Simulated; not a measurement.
Input:

Input:
```yaml
crystal:
  periodic: [false, false, false]
  atoms:
    - {symbol: Hg, position_ang: [-0.01061755, -0.20315876, -0.26076736]}
    - {symbol: Br, position_ang: [-0.25589637, 2.37141681, -1.35770337]}
    - {symbol: Br, position_ang: [0.28016507, -1.90705393, 1.95374305]}
basis:
  gaussian:
    orbitals: def2-TZVPD
hamiltonian:
  xc: {name: SVWN5}
total_charge: -1
magnetization: {spin_polarized: true, initial_magnetization: 1}
output: {forces: true}
```

Question: What final total energy does it print?

Answer: -5294.65793 Eh (SVWN5/def2-TZVPD). The basis has 160 functions.
